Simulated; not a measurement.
```yaml
crystal:
  periodic: [false, false, false]
  atoms:
    - {symbol: Cr, position_ang: [0.842349, -0.607168, -1.390622]}
    - {symbol: Cr, position_ang: [-0.273616, 0.216120, 0.523149]}
    - {symbol: S, position_ang: [-1.979373, 0.884741, 1.232061]}
    - {symbol: S, position_ang: [1.162160, 1.379159, -0.615376]}
    - {symbol: S, position_ang: [0.248479, -1.872861, 0.250787]}
basis:
  gaussian: {orbitals: def2-TZVP, initial_orbitals: start.molden}
hamiltonian: {xc: pbe}
correlation: {method: rpa}
scf: {omitted_lower_state_checks: [starts]}
```

The file start.molden holds the orbitals of an earlier run on this structure, at another level or in another basis.

```sh
$ dft run in.yaml --threads 4 --pin off --events-out ev --progress --plain --max-ram 4787MiB
```

Shortened log:

```
Functional definition: PBE
1493 factors; integrals over basis functions are off by at most 5.5e-4 eV
mean field evaluation 1: about -89325.7032 eV, gradient 1.6e1 eV
mean field evaluation 2: about -89326.3899 eV, gradient 9.3e0 eV
mean field evaluation 4: about -89326.5023 eV, gradient 5.0e0 eV
mean field evaluation 8: about -89326.5776 eV, gradient 3.8e0 eV
mean field evaluation 16: about -89326.6599 eV, gradient 7.2e-1 eV
mean field -89326.66055557 eV, -3282.6942276321 hartree, gradient 2.6e-6 eV, S^2 0.000000; 0 other end points of the search recorded, 0 dependent functions left out; unrestricted orbitals would lower it
mean field evaluation 32: about -89229.7784 eV, gradient 1.6e0 eV
25 core orbitals not correlated: weight in the atoms' cores, before any rotation towards them, 1.000 or more for the frozen orbitals, at most 0.000 for the correlated occupied ones
reference -89213.54706183 eV, -3278.5373834081 hartree; 23, 23 occupied and 153, 153 virtual orbitals, 1493 factors
Error: the energy between an occupied orbital and the lowest state that it is excited into in its spin channel is -0.1568 eV and must be positive: a state without a gap has no random-phase energy
```

Question: Can the result of this run be used?

Answer: No. The run stopped with an error. The reference has no gap: an occupied orbital lies above an empty one, and the correlation energy can't be formed.

The calculation behind this (5 atoms in its input) lasted 45 s of wall time on 4 threads of AMD EPYC 7R43. The host was shared, and the program was a development build.
